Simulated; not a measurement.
Bk III, configuration [Hg] 5f9 6p5.75 6d0.25 (fractional occupations, a model configuration).

Method: scalar-relativistic Kohn-Sham, LDA (Slater exchange, Perdew-Wang correlation), spin-polarised, spherical densities, finite nucleus; open shells are filled with parallel spins first (spin-orbit coupling, left out, can overturn this in heavy ions); Fermi nuclear charge, rms radius 5.82 fm (estimated from 0.836 A^(1/3) + 0.57 fm); computed with a radial shooting solver on a logarithmic mesh with Libxc functionals.

Energy parts (eV):
part                       energy
total                  -871629.82
kinetic                1047850.00
electron-nucleus      -2226594.23
Hartree                 320835.50
exchange-correlation    -13721.09

Orbitals (lengths in bohr, moments of r in powers of bohr):
| orbital | occ. | eigenvalue (eV) | <r^4> | <1/r> |
|---|---|---|---|---|
| 1s up | 1 | -131977.3 | 1.474e-07 | 135.1 |
| 1s down | 1 | -131977.3 | 1.474e-07 | 135.1 |
| 2s up | 1 | -25204.67 | 0.00001964 | 31.90 |
| 2s down | 1 | -25204.62 | 0.00001964 | 31.90 |
| 2p up | 3 | -20550.82 | 0.00001888 | 25.85 |
| 2p down | 3 | -20550.77 | 0.00001888 | 25.85 |
| 3s up | 1 | -6481.526 | 0.0006908 | 11.70 |
| 3s down | 1 | -6480.932 | 0.0006907 | 11.70 |
| 3p up | 3 | -5205.382 | 0.0008579 | 10.02 |
| 3p down | 3 | -5204.763 | 0.0008578 | 10.02 |
| 3d up | 5 | -4182.881 | 0.0006670 | 9.235 |
| 3d down | 5 | -4182.376 | 0.0006668 | 9.236 |
| 4s up | 1 | -1710.956 | 0.01359 | 5.127 |
| 4s down | 1 | -1710.510 | 0.01359 | 5.127 |
| 4p up | 3 | -1294.768 | 0.01938 | 4.446 |
| 4p down | 3 | -1294.351 | 0.01937 | 4.446 |
| 4d up | 5 | -906.0572 | 0.02395 | 4.014 |
| 4d down | 5 | -905.5991 | 0.02392 | 4.015 |
| 4f up | 7 | -505.2591 | 0.02532 | 3.677 |
| 4f down | 7 | -504.6272 | 0.02525 | 3.677 |
| 5s up | 1 | -400.3394 | 0.2284 | 2.357 |
| 5s down | 1 | -398.4233 | 0.2270 | 2.362 |
| 5p up | 3 | -268.0324 | 0.3838 | 2.014 |
| 5p down | 3 | -265.6590 | 0.3812 | 2.019 |
| 5d up | 5 | -137.3216 | 0.7578 | 1.684 |
| 5d down | 5 | -134.5655 | 0.7544 | 1.688 |
| 6s up | 1 | -70.5215 | 5.524 | 1.001 |
| 6s down | 1 | -67.8577 | 5.696 | 0.9935 |
| 6p up | 3 | -39.5263 | 14.39 | 0.7786 |
| 6p down | 2.75 | -37.4656 | 15.34 | 0.7667 |
| 5f up | 7 | -19.6295 | 7.041 | 1.111 |
| 5f down | 2 | -16.9109 | 8.544 | 1.095 |
| 6d up | 0.25 | -14.1554 | 101.4 | 0.4822 |
| 6d down | 0 | -13.1408 | 119.8 | 0.4633 |

The highest occupied level is 6d up at -14.155 eV. The electron density at the nucleus is 1.05e+07 e/bohr^3 (large components only). The density falls to 0.001 e/bohr^3 at r = 3.68 bohr.

Run time: the run behind this took 0.46 s of wall time on one thread (processor not recorded).
